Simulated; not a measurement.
Exchange energies: the exact (Fock) value of the Kohn-Sham orbitals and density-functional approximations, as 100 (|E| - |E exact|)/|E exact|, negative where the magnitude is too small. Species: I2+ [Kr] 4d10 5s2 5p3; Kr [Kr]. Method: non-relativistic Kohn-Sham, exchange-only B88, spin-polarised, spherical densities, point nucleus; computed with a radial shooting solver on a logarithmic mesh with Libxc functionals. Every spin shell is full or empty, so the densities are truly spherical. Functionals are evaluated on that one density, not self-consistently.

functional            I2+        Kr
exact (hartree)  -173.355  -93.7211
LDA                 -4.76     -5.51
PBE                 -0.43     -0.40
PBEsol              -2.23     -2.50
PW86                -0.23     +0.05
WC                  -0.85     -0.95
TPSS                -0.32     -0.09
revTPSS             -0.93     -0.79
r2SCAN              -0.12     0.00

Of two timed runs behind this, the shorter needed 0.16 s of wall time and the longer 0.2 s, on one thread (processor not recorded).
